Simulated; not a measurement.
Intended: beryllium atom (Be), singlet, SVWN5/def2-SVP.

The input:
Input:
```yaml
crystal:
  periodic: [false, false, false]
  atoms:
    - {symbol: Be, position_ang: [0.00000000, 0.00000000, 0.00000000]}
basis:
  gaussian:
    orbitals: def2-SVP
hamiltonian:
  xc: {name: SVWN5}
magnetization: {spin_polarized: true, initial_magnetization: 2}
```

It wrote (shortened):

```
Functional definition: SVWN5
32 factors; integrals over basis functions are off by at most 7.9e-5 eV
mean field evaluation 1: about -390.3049 eV, gradient 3.5e-1 eV
mean field evaluation 2: about -390.3022 eV, gradient 3.5e-1 eV
mean field evaluation 4: about -390.3026 eV, gradient 4.2e-3 eV
mean field evaluation 8: about -390.3026 eV, gradient 6.7e-7 eV
mean field evaluation 16: about -390.3026 eV, gradient 2.0e-6 eV
mean field evaluation 32: about -390.3026 eV, gradient 2.2e-4 eV
mean field -390.30255946 eV, -14.3433545036 hartree, gradient 7.7e-7 eV, S^2 2.000002; 3 other end points of the search recorded, 0 dependent functions left out
reference -390.30258309 eV, -14.3433553720 hartree; 3, 1 occupied and 6, 8 virtual orbitals, 32 factors
Total energy: -390.30258309 eV, -14.3433553720 hartree
```

Task: Find the mistake and give the fix.

Result: 2 unpaired electrons were typed, which the even electron count allows, but which gives the triplet instead of the singlet. The run ends without an error, but with the wrong result: -14.34336 Eh against -14.42836 Eh for the correct input (53.34 kcal/mol). Signs: <S^2> 2.00 in place of 0.00. Mend: 0.
```diff
   xc: {name: SVWN5}
-magnetization: {spin_polarized: true, initial_magnetization: 2}
```
